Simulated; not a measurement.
All-electron atom: Md+ in [Rn] 5f12.5 6d1 7s0.5 (fractional occupations, a model configuration). Method: scalar-relativistic Kohn-Sham, PBE, spin-polarised, spherical densities, point nucleus; open shells are filled with parallel spins first (spin-orbit coupling, left out, can overturn this in heavy ions); computed with a radial shooting solver on a logarithmic mesh with Libxc functionals.

Unscreened Slater integrals over Kohn-Sham orbitals (hartree). They are taken over the spin-up orbitals.

F0(6d,6d): 0.31288
F2(6d,6d): 0.15796
F4(6d,6d): 0.10210
F0(6d,7s): 0.28457
G2(6d,7s): 0.12306
F0(6d,5f): 0.40543
F2(6d,5f): 0.10736
F4(6d,5f): 0.052605
G1(6d,5f): 0.055582
G3(6d,5f): 0.040763
G5(6d,5f): 0.030409
F0(6d,6p): 0.38710
F2(6d,6p): 0.16272
G1(6d,6p): 0.16665
G3(6d,6p): 0.10269
F0(7s,7s): 0.26766
F0(7s,5f): 0.33990
G3(7s,5f): 0.017667
F0(7s,6p): 0.32810
G1(7s,6p): 0.035982
F0(5f,5f): 0.86078
F2(5f,5f): 0.42268
F4(5f,5f): 0.27508
F6(5f,5f): 0.20175
F0(5f,6p): 0.65732
F2(5f,6p): 0.27950
G2(5f,6p): 0.17685
G4(5f,6p): 0.13040
F0(6p,6p): 0.57395
F2(6p,6p): 0.31209

Derived for the open shells (J is the average intra-shell exchange parameter used in DFT+U). 5f: F4/F2 = 0.651, F6/F2 = 0.477, J = (286 F2 + 195 F4 + 250 F6)/6435 = 0.03496 hartree. 6d: Racah B = F2/49 - 5 F4/441 = 0.002066 hartree, C = 35 F4/441 = 0.008103 hartree, C/B = 3.92, F4/F2 = 0.646, J = (F2 + F4)/14 = 0.01858 hartree.

Run time: the calculation behind this took 0.45 s (wall time) on one thread (processor not recorded).
